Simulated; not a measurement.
**Loss of H2O: C2H5OSi → C2H3Si + H2O**

Species: C2H5OSi `[H]/[C]=C/[SiH2]O`, doublet; C2H3Si `C#C[SiH2]`, doublet; H2O (water) `O`, singlet. 

Shapes, held fixed at every level: PBE0-D4/def2-TZVP. Flexible molecules stand in one conformer, not always the lowest. Programs: an electronic-structure code. The zero-point and thermal change to 298 K, harmonic and unscaled (PBE0-D4/def2-TZVP), is -5.5 kJ/mol.

**Question.** Estimate ΔH(298 K) of this reaction.

**Answer.** B2PLYP/def2-TZVPP gives ΔH(298 K) = +148.1 kJ/mol; the levels span +148.1 to +177.4. The median of the levels is +170.1. No measured value is set beside it here. Spin contamination: C2H5OSi (⟨S²⟩ up to 0.92), C2H3Si (⟨S²⟩ up to 0.85). Open shells run unrestricted unless RO is named. Core time is wall time times threads, on shared x86 and Arm servers, and rough.

| level | kind | ΔH(298 K) (kJ/mol) | core time (sum over the molecules) |
| --- | --- | --- | --- |
| HF/def2-TZVPP | Hartree–Fock | +175.8 | – |
| SPW92/def2-TZVPP | LDA | +175.6 | 7.5 s |
| r2SCAN-D4/def2-TZVPP | meta-GGA | +168.3 | 28 s |
| B3LYP-D4/def2-TZVPP | global hybrid | +156.3 | 19 s |
| r2SCAN0-D4/def2-TZVPP | global hybrid | +177.4 | 26 s |
| wB97M-V/def2-TZVPP | range-separated hybrid | +163.8 | 51 s |
| wB97X-V/def2-TZVPP | range-separated hybrid | +171.9 | 39 s |
| B2PLYP/def2-TZVPP | double hybrid | +148.1 | 25 s |

Cost: 27 timed runs behind this (inputs of 3 to 9 atoms) took 0.15 s to 1.9 min of wall time each (median 4 s), on 2 threads of AMD EPYC 7R13 (where recorded), plus one NVIDIA H100 GPU for one of the runs. Some hosts and some GPUs were shared, so the times are rough. The program was a development build.
